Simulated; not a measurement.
Geometry optimisation, RKS B3LYP-D4/STO-3G.

Input:

```yaml
crystal:
  periodic: [false, false, false]
  atoms:
    - { symbol: C, position_ang: [-0.7303, 0.1717, 1.384] }
    - { symbol: Si, position_ang: [0.2595, 0.8142, -0.0558] }
    - { symbol: Al, position_ang: [0.6118, -0.9733, -1.5545] }
    - { symbol: Cl, position_ang: [-0.1294, -2.957, -1.1033] }
    - { symbol: Cl, position_ang: [1.849, -0.6672, -3.3861] }
    - { symbol: H, position_ang: [-0.2457, -0.5841, 1.8996] }
    - { symbol: H, position_ang: [-0.9347, 1.0576, 2.0786] }
    - { symbol: H, position_ang: [-1.7093, -0.1456, 0.9813] }
    - { symbol: H, position_ang: [-0.4396, 1.9141, -0.7167] }
    - { symbol: H, position_ang: [1.5517, 1.3183, 0.4759] }
basis:
  gaussian: { orbitals: STO-3G }
hamiltonian:
  xc: b3lyp
  dispersion: d4
relax:
  f_tol: 0.02
  max_steps: 40
scf:
  lower_state_search: "off"
output:
  orbitals: {}
```

Command:

```bash
$ dft run input.yaml --threads 1 --pin off --max-ram 2048MiB --backend cpu --events-out ev --progress --plain --runs-dir out
```

Where does it end, and by what steps?

The run converged. Limits of this set-up: minimal basis. After 3 steps the energy has fallen by 0.517 eV; Cl4 moved furthest, 0.16 Å.

```
step  energy less start (eV)  largest force component (eV/Å)  accepted
   0                  0.0000                           3.993       yes
   1                 -0.4982                           0.424       yes
   2                 -0.5143                           0.118       yes
   3                 -0.5167                           0.018       yes
```

```xyz
10
Properties=species:S:1:pos:R:3
C -0.763 0.218 1.387
Si 0.278 0.783 -0.076
Al 0.662 -0.934 -1.549
Cl -0.053 -2.865 -1.215
Cl 1.771 -0.727 -3.301
H -0.273 -0.590 1.944
H -0.939 1.046 2.086
H -1.743 -0.153 1.060
H -0.398 1.873 -0.745
H 1.541 1.298 0.412
```

Whether the end is a true minimum wasn't checked by a vibrational analysis.

Time of the run: 9.2 s on 1 thread of Arm Neoverse V1 (shared host), peak memory 0.14 GiB.
